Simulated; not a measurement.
Results of a calculation; reference values are marked as such.
Np V, 89 electrons, occupied as [Rn] 5f3. Level of theory: Dirac Kohn-Sham, XLYP, spin-unpolarised, spherical densities, finite nucleus; open shells fill j = l - 1/2 first; Fermi nuclear charge, rms radius 5.7436 fm (a radial shooting solver on a logarithmic mesh with Libxc functionals).

Unscreened Slater integrals over Kohn-Sham orbitals (eV). Large and small components are both included. Empty in this configuration: 5f7/2.

F0(5f5/2,5f5/2): 19.467
F2(5f5/2,5f5/2): 9.7370
F4(5f5/2,5f5/2): 6.3570
F0(5f5/2,6p3/2): 15.652
F2(5f5/2,6p3/2): 7.0245
G2(5f5/2,6p3/2): 4.5734
G4(5f5/2,6p3/2): 3.4149
F0(5f5/2,6p1/2): 17.029
G2(5f5/2,6p1/2): 6.0495
F0(5f5/2,6s1/2): 18.092
G3(5f5/2,6s1/2): 5.8788
F0(5f5/2,5f7/2): 19.266
F2(5f5/2,5f7/2): 9.6308
F4(5f5/2,5f7/2): 6.2849
G2(5f5/2,5f7/2): 9.6202
G4(5f5/2,5f7/2): 6.2792
G6(5f5/2,5f7/2): 4.6058
F0(6p3/2,6p3/2): 13.921
F2(6p3/2,6p3/2): 7.6616
F0(6p3/2,6p1/2): 14.702
G2(6p3/2,6p1/2): 7.6263
F0(6p3/2,6s1/2): 15.244
G1(6p3/2,6s1/2): 9.1202
F0(6p3/2,5f7/2): 15.561
F2(6p3/2,5f7/2): 7.0700
G2(6p3/2,5f7/2): 4.7196
G4(6p3/2,5f7/2): 3.5059
F0(6p1/2,6p1/2): 15.707
F0(6p1/2,6s1/2): 16.426
G1(6p1/2,6s1/2): 11.329
F0(6p1/2,5f7/2): 16.909
G4(6p1/2,5f7/2): 4.4744
F0(6s1/2,6s1/2): 17.289
F0(6s1/2,5f7/2): 17.946
G3(6s1/2,5f7/2): 5.9477
F0(5f7/2,5f7/2): 19.070
F2(5f7/2,5f7/2): 9.5331
F4(5f7/2,5f7/2): 6.2197
F6(5f7/2,5f7/2): 4.5613

Run time: the calculation behind this took 0.28 s of wall time on one thread (processor not recorded).
